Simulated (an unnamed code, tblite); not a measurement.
Cost and result up the ladder for B₆N₇H₂₀⁺, a cluster cut from zinc blende BN (hydrogen-capped) (33 atoms). Charge 1, multiplicity 1. Geometry: r2SCAN-D4/def2-SVP.

Cartesian coordinates in Å:
```
N 1.2489 -1.9673 0.4176
N -2.3003 0.9104 -1.0256
N 0.4105 -0.5593 -1.5148
N -1.0212 -0.7864 0.5412
N 0.9701 -0.0228 1.9779
N 0.0695 1.3958 0.0316
N 2.3529 0.2416 -0.0986
B -2.4571 -0.3929 -0.1166
B -0.0837 -1.5722 -0.3981
B 2.0154 -0.7563 1.0743
B -1.2357 2.0512 -0.6869
B 1.0817 0.7599 -0.9430
B -0.3717 0.4662 1.2008
H 1.8804 -2.5148 -0.1769
H 0.9892 -2.6463 1.1413
H -3.2067 1.3804 -0.9527
H -2.2608 0.6598 -2.0155
H 1.0187 -1.0225 -2.1968
H -0.3981 -0.2876 -2.0810
H -1.3553 -1.4201 1.2731
H 0.6971 -0.6143 2.7698
H 1.3966 0.7855 2.4429
H 0.4803 2.2517 0.4154
H 3.0555 -0.1634 -0.7265
H 2.8427 1.0620 0.2745
H -2.8266 -1.3246 -0.8101
H -3.2029 -0.1329 0.8061
H -0.5678 -2.5746 -0.8757
H 3.0080 -1.1119 1.6749
H -0.8741 2.5838 -1.7217
H -1.7301 2.8139 0.1189
H 1.4655 1.4943 -1.8265
H -1.0908 1.0138 2.0064
```

The unnamed code on 2 threads of AMD EPYC 7R13 on a shared host and a share (18 GiB) of an NVIDIA H100 80GB HBM3; xTB runs through tblite on one thread. Times are rough, summed over both states, and most runs start from the orbitals of an earlier one. PBE0-D4/def2-TZVP serves as the yardstick here, not as an exact answer. The other state is a triplet.

The xTB rows come from tblite. Single mean-field runs in def2-TZVP are fitted with def2-universal-jkfit. HOMO above LUMO, or a gap near zero within one spin, warns that the state may not be the lowest or that an electron is smeared out.

xTB has no spin-polarisation term.

```json
{"level": "GFN1-xTB", "functions": "92", "vertical triplet (eV)": "7.60", "difference from PBE0-D4/def2-TZVP (eV)": "0.92", "remarks": "–"}
{"level": "PBE0-D4/def2-TZVP (with forces)", "functions": "523", "vertical triplet (eV)": "6.68", "difference from PBE0-D4/def2-TZVP (eV)": "0.00", "remarks": "–"}
{"level": "GFN2-xTB", "functions": "72", "vertical triplet (eV)": "9.15", "difference from PBE0-D4/def2-TZVP (eV)": "2.47", "remarks": "–"}
{"level": "PBE-D4/def2-TZVP", "functions": "523", "vertical triplet (eV)": "5.68", "difference from PBE0-D4/def2-TZVP (eV)": "-1.00", "remarks": "gap within one spin near zero (triplet)"}
```

Problem. Estimate how long each takes.

Solution. PBE-D4/def2-TZVP 9.2 s; PBE0-D4/def2-TZVP (with forces) 12 s. On shared hardware such times vary by a factor of up to 3.

Wall times with 33 atoms in the input: PBE-D4/def2-TZVP single point in the unnamed code (2 runs), 3.7 to 5.5 s each on one NVIDIA H100 GPU, with 2 threads; PBE0-D4/def2-TZVP single point in the unnamed code (2 runs), 3.6 to 8.5 s each on one NVIDIA H100 GPU, with 2 threads. They ran on 2 threads of AMD EPYC 7R13, plus one NVIDIA H100 GPU. Each time covers all that its run computed. The machines and some GPUs were shared, so the times are rough. The unnamed code was a development build.
